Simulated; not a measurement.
Program: an electronic-structure code. Geometries: PBE0-D4/def2-TZVP. ΔE: electronic, gas phase. CCSD(T)/CBS adds triple-zeta CCSD(T) − MP2 to the extrapolated MP2 energy (def2 sets, frozen cores). DFT in def2-TZVPP. B3LYP here is the variant with VWN-RPA as its local correlation; programs differ in this. Elements past krypton have def2 core potentials. For Ge, Te outer-core shells are correlated without core-valence functions, which leaves a few kJ/mol of doubt a bond. Scalar relativity is left out up to krypton. Each species was taken in one conformer, which may not be the lowest.

Consider the germylene loss: `OC[Te][GeH3]` → `OC[TeH]` + `[GeH2]`.

`OC[Te][GeH3]`:

Z-matrix (Å, degrees):
```
C
Te 1 2.188
O 1 1.387 2 115.0
H 1 1.089 2 104.7 3 118.0
H 1 1.094 2 106.1 3 -126.6
Ge 2 2.549 1 93.9 3 92.2
H 3 0.961 1 109.2 2 -60.3
H 6 1.534 2 107.7 1 179.6
H 6 1.541 2 110.8 1 -60.8
H 6 1.539 2 110.2 1 59.3
```

`OC[TeH]`:

```xyz
7

O    -0.624    0.794   -1.084
C    -0.088    0.556    0.174
Te    1.557   -0.871    0.226
H    -0.936   -0.037   -1.455
H    -0.815    0.183    0.900
H     0.331    1.493    0.535
H     0.576   -2.119    0.703
```

`[GeH2]`:

Cartesian coordinates in Å:
```
Ge -0.400 0.595 0.213
H 1.006 -0.024 0.643
H -0.606 -0.570 -0.856
```

```json
{"level": "B3LYP-D4", "ΔE (kJ/mol)": "217.8", "difference from CCSD(T)/CBS": "-16.9"}
{"level": "ωB97X-V", "ΔE (kJ/mol)": "235.4", "difference from CCSD(T)/CBS": "0.7"}
{"level": "ωB97M-V", "ΔE (kJ/mol)": "222.4", "difference from CCSD(T)/CBS": "-12.3"}
{"level": "B2PLYP", "ΔE (kJ/mol)": "223.0", "difference from CCSD(T)/CBS": "-11.7"}
{"level": "r2SCAN", "ΔE (kJ/mol)": "245.0", "difference from CCSD(T)/CBS": "10.3"}
{"level": "PBE0", "ΔE (kJ/mol)": "234.8", "difference from CCSD(T)/CBS": "0.1"}
{"level": "HF/def2-TZVPP", "ΔE (kJ/mol)": "203.5", "difference from CCSD(T)/CBS": "-31.2"}
{"level": "MP2/def2-TZVPP", "ΔE (kJ/mol)": "256.4", "difference from CCSD(T)/CBS": "21.7"}
{"level": "HF/def2-QZVPP", "ΔE (kJ/mol)": "202.5", "difference from CCSD(T)/CBS": "-32.2"}
{"level": "HF/CBS(def2)", "ΔE (kJ/mol)": "202.4", "difference from CCSD(T)/CBS": "-32.3"}
{"level": "CCSD(T)/CBS", "ΔE (kJ/mol)": "234.7", "difference from CCSD(T)/CBS": "0"}
```

Largest T1 diagnostic among the species: 0.012.

In def2-TZVPP, CCSD(T) changes the Hartree–Fock value by +29.9 kJ/mol (the triples alone add +6.2 kJ/mol) and MP2 changes it by +52.9 kJ/mol. The D4 term adds +14.4 kJ/mol with B3LYP and +7.9 kJ/mol with PBE0; it sums over pairs of atoms, weighted by their polarisabilities, and B3LYP, whose exchange is more repulsive, gets the larger term.

CCSD(T)/CBS has its own doubt, a few kJ/mol and more with outer-core shells, so smaller differences from it don't rank the levels.

Wall-clock times of runs on species here (3 to 10 atoms): PBE0-D4/def2-TZVPP single point (3 runs), 0.55 to 2.3 s each on 2 to 4 threads; wB97X-V/def2-TZVPP single point (3 runs), 1.4 to 7 s each on 2 to 4 threads; wB97M-V/def2-TZVPP single point (3 runs), 2 to 9.5 s each on 2 to 4 threads; CCSD(T)/def2-QZVPP single point, 6.5 s on 2 threads; PBE0-D4/def2-TZVP relaxation (3 runs), 2.7 to 74 s each on 2 to 4 threads; CCSD(T)/def2-TZVPP single point (3 runs), 1.2 s to 2.2 min each on 2 to 4 threads. They ran on AMD EPYC 9R45 or Arm Neoverse V1 (where recorded). Some hosts were shared, so the times are rough. The program was a development build.
